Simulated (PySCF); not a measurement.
A GIAO shielding run with PySCF 2.14.0 with density-fitted response routines (density fitting, non-relativistic, gas phase) on SMILES FC(F)(F)CC(F)(F)Cl, C3H2ClF5:

```
$ OMP_NUM_THREADS=1 python probes_run.py task.json out

{"job": {"kind": "nmr", "xc": "PBE0", "basis": "pcSseg-1"}, "charge": 0, "multiplicity": 1}
F      1.364908    -1.069423    -1.498238
C      1.292153    -0.396361    -0.282275
F      1.572196    -1.146364     0.843825
F      2.305574     0.604172    -0.405386
C      0.030353     0.412487    -0.115173
C     -1.411990    -0.033774     0.429594
F     -2.307681     0.892254     0.422337
F     -1.279108    -0.366576     1.716009
Cl    -1.686911    -1.496797    -0.592236
H     -0.130349     0.604382    -1.194145
H      0.595043     1.315586     0.261805
```

Hardware: 1 thread of an Arm Neoverse V2, shared host. The job also computes population analyses, field gradients.

Task: How large is the calculation?

Result: 82 electrons, 170 basis functions and 907 auxiliary functions.

Task: How long does it take, and how much memory does it need?

Result: 22 s of wall time, with 14 SCF cycles and 5 response iterations; peak memory 0.74 GiB. Times on a shared host scatter by some tens of per cent.
